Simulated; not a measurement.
One change: `C[SiH](C)I` becomes `C[SiH](C)NP`.

PBE0-D4/def2-TZVP geometries, multiplicity 1. Each molecule was computed in one conformer, which needn't be the lowest.

Elements past krypton have def2 core potentials.

```
                                        property  `C[SiH](C)I`
             HOMO energy (B3LYP/def2-TZVPP) / eV         -7.14
           HOMO–LUMO gap (B3LYP/def2-TZVPP) / eV          6.87
               HOMO energy (PBE/def2-TZVPP) / eV         -6.26
              LUMO energy (PBE0/def2-TZVPP) / eV         -0.05
  size of the dipole moment (PBE/def2-TZVPP) / D          2.24
size of the dipole moment (B3LYP/def2-TZVPP) / D          2.28
```

Question: What does the change do to each property? (Best estimate.)

Answer: the program gave:
```json
{"property": "HOMO energy (B3LYP/def2-TZVPP) / eV", "`C[SiH](C)NP`": "-6.90", "shift": "0.24"}
{"property": "HOMO–LUMO gap (B3LYP/def2-TZVPP) / eV", "`C[SiH](C)NP`": "6.99", "shift": "0.12"}
{"property": "HOMO energy (PBE/def2-TZVPP) / eV", "`C[SiH](C)NP`": "-5.91", "shift": "0.35"}
{"property": "LUMO energy (PBE0/def2-TZVPP) / eV", "`C[SiH](C)NP`": "0.33", "shift": "0.38"}
{"property": "size of the dipole moment (PBE/def2-TZVPP) / D", "`C[SiH](C)NP`": "1.52", "shift": "-0.72"}
{"property": "size of the dipole moment (B3LYP/def2-TZVPP) / D", "`C[SiH](C)NP`": "1.42", "shift": "-0.86"}
```

With PBE0 the HOMO rises by 0.29 eV and the LUMO rises by 0.38 eV, so the gap widens by about 0.09 eV. PBE moves the HOMO by 0.35 eV and ωB97M-V by 0.20 eV. Dipoles are sizes alone; their direction can turn.

B3LYP here is the variant with VWN-RPA as its local correlation; programs differ in this.

Spin–orbit coupling is left out; it splits and shifts lone-pair levels of the heavy atoms by tenths of an eV.

Positive LUMOs are unbound, so they and the gaps depend on the basis.

Wall times of runs on species here (11 to 15 atoms): PBE0-D4/def2-TZVPP single point (2 runs), 3.5 to 12 s each on 2 to 4 threads, plus one NVIDIA H100 GPU for one of the runs; B97M-V/def2-TZVPP single point, 12 s on 4 threads; PBE0-D4/def2-TZVP relaxation (2 runs), 21 to 34 s each on 2 to 4 threads, plus one NVIDIA H100 GPU for one of the runs; PBE0-D4/def2-TZVP vibrational analysis, 2.9 min on 4 threads. They ran on AMD EPYC 7R13 or Arm Neoverse V2. The hosts and some GPUs were shared with other jobs. The program was a development build.
